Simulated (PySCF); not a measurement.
## NMR parameters of [W(NCS)(CO)5]-

[W(NCS)(CO)5]-, [C6NO5SW]-.

Bonds: W1-N2 2.174 Å, W1-C5 1.995 Å, W1-C7 2.061 Å, W1-C9 2.061 Å, W1-C11 2.061 Å, W1-C13 2.061 Å, N2-C3 1.180 Å, C3-S4 1.622 Å, C5-O6 1.162 Å, C7-O8 1.150 Å, C9-O10 1.150 Å, C11-O12 1.150 Å, C13-O14 1.150 Å.

Total charge -1.

GIAO calculations in PySCF 2.14.0 with density-fitted response routines on the PBE0-D3(BJ)/def2-SVP structure: isolated species, scalar relativity only through the core potential, equivalent atoms averaged; basis pcSseg-1 (def2-TZVP on W).

(1) Give the isotropic shieldings (ppm) with B3LYP, PBE0.

(2) And the chemical shifts, against references computed in the same way?

(3) Which part of the shielding of S4 depends on the functional?

Results:

(1) 
```csv
atoms,environment,B3LYP,PBE0
S4,sulfur bonded to C,738,750
O8/O10/O12/O14,oxygen bonded to C,-62.5,-61.6
O6,oxygen bonded to C,-60.2,-57.1
N2,"nitrogen bonded to C, W",110.8,114.3
C5,"carbon bonded to O, W",-39.2,-33.3
C7/C9/C11/C13,"carbon bonded to O, W",-33.6,-28.9
C3,"carbon bonded to N, S",29.3,34.0
HOMO–LUMO gap (eV),–,3.48,3.87
```

(2) 
```
         atoms  nucleus, reference  B3LYP   PBE0
            S4            ³³S, CS2   -253   -254
O8/O10/O12/O14            ¹⁷O, H2O  396.6  396.2
            O6            ¹⁷O, H2O  394.3  391.6
            N2            ¹⁵N, NH3  152.7  151.3
            C5            ¹³C, TMS  218.4  217.7
 C7/C9/C11/C13            ¹³C, TMS  212.8  213.3
            C3            ¹³C, TMS  150.0  150.4
```

(3) Diamagnetic: B3LYP 1057, PBE0 1057 ppm; paramagnetic: B3LYP -319, PBE0 -307 ppm. The diamagnetic part, set mainly by inner electrons, hardly moves; the paramagnetic part goes with low-lying magnetically allowed excitations and carries the spread.

W is described by an effective core potential, so it has no shielding of its own here; spin–orbit effects on the atoms bonded to it, which can be large, are absent, and the values of these neighbours are rough. Unscaled 17O shifts of doubly bonded oxygen tend to come out too high, by tens of ppm or more. Experimental scales use liquid or dissolved standards, which lie at an offset from isolated NH3 (liquid NH3: subtract about 20 ppm) and H2O (liquid H2O: subtract about 36 ppm). Unscaled 15N shifts of sp2 nitrogen come out 20 to 40 ppm too high even then.

Wall times with 14 atoms in the input: B3LYP/pcSseg-1 W:def2-TZVP NMR shielding, 71 s; PBE0/pcSseg-1 W:def2-TZVP NMR shielding, 87 s. They ran on one thread of Arm Neoverse V2. This isn't a like-for-like benchmark. The hosts were shared, so the times are rough.
